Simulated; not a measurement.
`C=CSCC` + `[OH][Al]([OH])[SiH3]` → `C[O][Al]([OH])[SiH3]` + `C=CSC`  (substitution at a C–C bond)

Gas-phase electronic energies from the program, PBE0-D4/def2-TZVP geometries. CCSD(T)/CBS adds triple-zeta CCSD(T) − MP2 to the extrapolated MP2 energy (def2 sets, frozen cores). Functionals use def2-TZVPP. B3LYP here is the variant with VWN-RPA as its local correlation; programs differ in this. One conformer a species, not always the lowest.

Is it downhill or uphill in electronic energy at CCSD(T)/CBS, and by how much? (Best estimate.)

The calculation gave: Uphill: ΔE = +0.72 eV.

What do these levels give: PBE-D4, PBE0-D4, ωB97X-V, PBE, PBE0, B3LYP? (Best estimate.)

The program gave: PBE-D4 0.66, PBE0-D4 0.67, ωB97X-V 0.63, PBE 0.62, PBE0 0.64, B3LYP 0.56 eV.

Largest T1 diagnostic among the species: 0.013.

In def2-TZVPP, CCSD(T) changes the Hartree–Fock value by +0.20 eV (the triples alone add +0.02 eV) and MP2 changes it by +0.29 eV. The D4 term adds +0.05 eV with B3LYP and +0.03 eV with PBE0; it sums over pairs of atoms, weighted by their polarisabilities, and B3LYP, whose exchange is more repulsive, gets the larger term.

Wall times of runs on species here: PBE0-D4/def2-TZVP vibrational analysis (3 runs), 94 s to 3 min each. They ran on 2 to 4 threads of Arm Neoverse V1 (where recorded). Some shared hosts; development build.
